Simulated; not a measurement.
Reactions of `NBOCF`.

Computed with an electronic-structure code on PBE0-D4/def2-TZVP structures; ΔE is electronic, products minus reactants. CCSD(T)/CBS adds triple-zeta CCSD(T) − MP2 to the extrapolated MP2 energy (def2 sets, frozen cores). This one scheme is used for every species. Double bonds are as drawn, so ΔE can hold a change between cis and trans. DFT in def2-TZVPP. For Ga outer-core shells are correlated without core-valence functions, which leaves a few kJ/mol of doubt a bond. Scalar relativity is left out up to krypton. One conformer a species, not always the lowest. Close contacts that the SMILES don't draw, and that count in the energies: S···Ga 2.84 Å in `[CH3][GaH][SiH2]S`.

```json
{"reaction": "`NBOCF` + `NC=O` → `NBNC=O` + `OCF`", "CCSD(T)/CBS(def2) (kJ/mol)": "?"}
{"reaction": "`NBOCF` + `C[SiH2][AlH][OH]` → `C[SiH2]BN` + `[OH][AlH][O]CF`", "CCSD(T)/CBS(def2) (kJ/mol)": "-13"}
{"reaction": "`NBOCF` + `C/C=C\\C[SiH3]` → `C/C=C\\BN` + `FCOC[SiH3]`", "CCSD(T)/CBS(def2) (kJ/mol)": "164"}
{"reaction": "`NBOCF` + `[CH3][GaH][SiH2]S` → `FCOB[SiH2]S` + `[CH3][GaH][NH2]`", "CCSD(T)/CBS(def2) (kJ/mol)": "100"}
{"reaction": "`NBOCF` + `FCF` → `FCC(F)F` + `NBO`", "CCSD(T)/CBS(def2) (kJ/mol)": "-31"}
```

**Question.** Fill in the missing values. (Best estimate.)

**Answer.** The calculation gave: `NBOCF` + `NC=O` → `NBNC=O` + `OCF`: +32.7 kJ/mol.

Largest T1 diagnostic: 0.016, for `NC=O`.

Wall times of runs on species here (5 to 15 atoms): PBE0-D4/def2-TZVPP single point (16 runs), 0.3 to 5.5 s each on 2 to 4 threads, plus one NVIDIA H100 GPU for one of the runs; PBE0-D4/def2-TZVP vibrational analysis (11 runs), 7 s to 4.6 min each on 2 to 4 threads. They ran on various AMD EPYC, Arm Neoverse and Intel Xeon processors (where recorded). Some hosts and some GPUs were shared, and the program was a development build.
